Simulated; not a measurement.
Li III, 1 electrons, occupied as 1s1. All-electron calculation, non-relativistic Kohn-Sham, exchange-only r2SCAN, spin-polarised, spherical densities, point nucleus; open shells are filled with parallel spins first; meta-GGA in the generalised Kohn-Sham scheme. Program: a radial shooting solver on a logarithmic mesh with Libxc functionals.

Radial electron density D(r) = 4 pi r^2 rho(r):

```
   r/bohr * D(r) (the largest magnitude, 1.62, reaches the edge; | marks zero)
   0.0359 |   *
  0.04179 |    *
  0.04826 |     *
  0.05618 |       *
  0.06541 |          *
  0.07614 |             *
  0.08864 |                *
   0.1032 |                    *
   0.1201 |                         *
   0.1399 |                              *
   0.1628 |                                    *
   0.1895 |                                         *
   0.2207 |                                               *
   0.2569 |                                                   *
   0.2967 |                                                     *
   0.3454 |                                                      *
   0.4021 |                                                    *
   0.4681 |                                               *
   0.5449 |                                        *
   0.6344 |                                *
   0.7385 |                       *
   0.8597 |               *
    1.001 |        *
    1.165 |    *
    1.356 | *
    1.579 |*
    1.838 *
```

D(r) has 1 maximum, at r = 0.332 bohr.

Time and hardware: the calculation behind this needed 0.03 s of wall time on one thread of Arm Neoverse N1. The host was shared, so the time is rough.
